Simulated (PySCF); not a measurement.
## Static response to an electric field

Species: C4H5NOS.
Geometry (PBE0-D3(BJ)/def2-SVP, Å), atoms numbered from 1 in this order:
```xyz
12
C4H5NOS angstrom
O     -2.0725    0.7567   -0.1987
C     -1.2809   -0.2727    0.3201
C      0.1886   -0.0625    0.0920
C      1.1909   -1.0780    0.0635
N      2.4287   -0.6894   -0.1329
S      2.4618    0.9563   -0.3059
C      0.7789    1.1630   -0.1082
H     -1.9084    0.8027   -1.1473
H     -1.5713   -1.2685   -0.0711
H     -1.4841   -0.3004    1.4042
H      0.9917   -2.1475    0.1905
H      0.2844    2.1340   -0.1368
```

Level: CAM-B3LYP/def2-SVPD (PySCF), static field, nuclei fixed, core orbitals frozen in the response. The polarisability tensor in these axes (au):

```
x   89.50  5.68 -4.32
y    5.68 78.51 -4.63
z   -4.32 -4.63 53.01
```

Problem. Diagonalise the tensor; give its mean and Δα, where Δα² is half the sum of the squared differences of the eigenvalues.

Solution. Principal values 51.90, 76.36 and 92.76 au; mean 73.68 au = 10.92 Å³ = 12.15 × 10⁻⁴⁰ C²·m²/J; Δα = 35.62 au (48 % of the mean).

Problem. What is the dipole moment, and where does it point?

Solution. (-1.43, 0.09, -0.58) D, 1.54 D in size, pointing from the negative to the positive side. Measured along this direction, the outermost atoms are N5 at the negative end and H8 at the positive end.

Problem. Find the Langevin capture rate constant for H3O+ (19.018 u) meeting this molecule (115.009 u), k = 2.342 × 10⁻⁹ cm³/s × √(α in Å³ / reduced mass in u).

Solution. The reduced mass is 16.32 u, so k = 1.92 × 10⁻⁹ cm³/s. The formula leaves out the permanent dipole, which adds to the capture rate.

Problem. Along which axes do the principal values lie, and how far do the nuclei extend along each?

Solution. Largest value along (0.90, 0.41, -0.15), where the nuclei span 4.58 Å; middle along (-0.42, 0.90, -0.10), 4.19 Å; least along (0.09, 0.15, 0.98), 2.38 Å. The response follows the extents in order.

Problem. Orientational against electronic polarisability at 250 K (dilute gas, rigid molecules)?

Solution. In Gaussian units μ²/3kT = 22.96 Å³ against 10.92 Å³, a ratio of 2.10; the Debye molar polarisation (4π/3)N_A(α + μ²/3kT) is 85.4 cm³/mol, leaving out the vibrational part.

Isolated species at its PBE0-D3(BJ)/def2-SVP geometry (one conformer only).

Cost: the TDDFT CAM-B3LYP/def2-SVPD run behind this (12 atoms in its input) took 33 s of wall time on one thread (processor not recorded).
